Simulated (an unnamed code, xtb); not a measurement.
# Two isomers of C4H6FNSi

We compare I, `Fc1ccn([SiH3])c1`, a singlet, with II, `Fc1[nH]ccc1[SiH3]`, a singlet. Both are isolated molecules in the gas phase, relaxed with PBE-D3(BJ)/def2-SVP.

Runs give these differences E(II) − E(I): GFN2-xTB +19.7 kcal/mol; HF/STO-3G +11.8 kcal/mol (at GFN2-xTB geometries); r2SCAN-D4/def2-SVP +3.5 kcal/mol (at GFN2-xTB geometries).

Question: Estimate E(II) − E(I) at the level CCSD(T)/def2-SVP + ΔMP2/def2-TZVPP.

Answer: Calculated at CCSD(T)/def2-SVP + ΔMP2/def2-TZVPP: E(II) − E(I) = +8.0 kcal/mol, so structure I lies lower.

Level by level:

| level | geometry | E(II) − E(I) (kcal/mol) | departure from the last row (kcal/mol) | job, with rough time for the two |
| --- | --- | --- | --- | --- |
| GFN2-xTB | GFN2-xTB | +19.7 | +11.7 | optimisation |
| HF/STO-3G | GFN2-xTB | +11.8 | +3.7 | single point, 0.5 s |
| r2SCAN-D4/def2-SVP | GFN2-xTB | +3.5 | −4.5 | single point, 6.2 s |
| PBE-D3(BJ)/def2-SVP | PBE-D3(BJ)/def2-SVP | +3.5 | −4.6 | optimisation, 37 s |
| HF/def2-SVP | PBE-D3(BJ)/def2-SVP | +6.0 | −2.0 | part of the CCSD(T) run |
| MP2/def2-SVP | PBE-D3(BJ)/def2-SVP | +5.5 | −2.6 | part of the CCSD(T) run |
| CCSD(T)/def2-SVP | PBE-D3(BJ)/def2-SVP | +5.6 | −2.5 | single point |
| CCSD(T)/def2-SVP + ΔMP2/def2-TZVPP | PBE-D3(BJ)/def2-SVP | +8.0 |  | single point, 94 s |

As drawn, II has 1 C–Si, 1 N–H in place of 1 N–Si, 1 C–H.

None of the levels shown reverses the order. The largest departure from CCSD(T)/def2-SVP + ΔMP2/def2-TZVPP is that of GFN2-xTB, 11.7 kcal/mol. A small imaginary or near-zero mode remains, so no thermal terms are given. The last row adds to CCSD(T) the change of the MP2 difference between the two basis sets, here +2.5 kcal/mol.

The correlated steps freeze 11 core orbitals. Run with the unnamed code, xtb 6.7.1; the last row on 2 threads of Arm Neoverse V1 on a shared host.
